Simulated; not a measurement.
Consider the ligand exchange at the Si–N bond: `O/C=N/[SiH2]Cl` + `C=N` → `C=N[SiH2]Cl` + `N=CO`.

Calculated with an electronic-structure code (gas phase, PBE0-D4/def2-TZVP geometries, no zero-point term in ΔE). CCSD(T)/CBS is the MP2 limit (def2-TZVPP, def2-QZVPP) plus CCSD(T) − MP2 in def2-TZVPP, frozen cores. This one scheme is used for every species. Functionals use def2-TZVPP. B3LYP here is the variant with VWN-RPA as its local correlation; programs differ in this. One conformer a species, not always the lowest.

```tsv
level	ΔE (kJ/mol)	difference from CCSD(T)/CBS
PBE-D4	12.5	-1.4
r2SCAN-D4	13.6	-0.3
PBE0-D4	13.7	-0.2
B3LYP-D4	13.3	-0.6
ωB97M-V	13.9	0.0
B2PLYP	13.8	-0.1
r2SCAN	13.3	-0.6
PBE0	13.2	-0.7
B3LYP	12.7	-1.2
MP2/def2-TZVPP	14.9	1.0
SCS-MP2/def2-TZVPP	14.6	0.7
CCSD(T)/def2-TZVPP	14.7	0.8
HF/def2-QZVPP	14.4	0.5
SCS-MP2/def2-QZVPP	14.1	0.2
HF/CBS(def2)	14.4	0.5
MP2/CBS(def2)	14.1	0.2
CCSD(T)/CBS	13.9	0
```

Largest T1 diagnostic among the species: 0.014.

CCSD(T)/CBS has its own doubt, a few kJ/mol and more with outer-core shells, so smaller differences from it don't rank the levels.

Wall-clock times of runs on species here (5 to 9 atoms): PBE-D4/def2-TZVPP single point (4 runs), 0.9 to 3 s each on 2 to 4 threads; CCSD(T)/def2-QZVPP single point (2 runs), 21 s to 9.2 min each on 2 threads. They ran on various Arm Neoverse and Intel Xeon processors (where recorded). Some hosts were shared, and the program was a development build.
